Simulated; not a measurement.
Fr73+, 14 electrons, occupied as [Ne] 3s2 3p2. Method: Dirac Kohn-Sham, PBE, spin-unpolarised, spherical densities, point nucleus; open shells are shared between the two j in proportion to 2j + 1; computed with a radial shooting solver on a logarithmic mesh with Libxc functionals.

Unscreened Slater integrals over Kohn-Sham orbitals (cm^-1). Large and small components are both included.

F0(3p3/2,3p3/2): 1296800
F2(3p3/2,3p3/2): 640280
F0(3p3/2,3p1/2): 1356500
G2(3p3/2,3p1/2): 634340
F0(3p3/2,3s1/2): 1310900
G1(3p3/2,3s1/2): 841000
F0(3p3/2,2p3/2): 1714600
F2(3p3/2,2p3/2): 460460
G0(3p3/2,2p3/2): 186540
G2(3p3/2,2p3/2): 204970
F0(3p1/2,3p1/2): 1430100
F0(3p1/2,3s1/2): 1373400
G1(3p1/2,3s1/2): 835760
F0(3p1/2,2p3/2): 1856400
G2(3p1/2,2p3/2): 207110
F0(3s1/2,3s1/2): 1329200
F0(3s1/2,2p3/2): 1728800
G1(3s1/2,2p3/2): 180710
F0(2p3/2,2p3/2): 3401900
F2(2p3/2,2p3/2): 1618100

Timing: the calculation behind this took 0.05 s on one thread (processor not recorded).
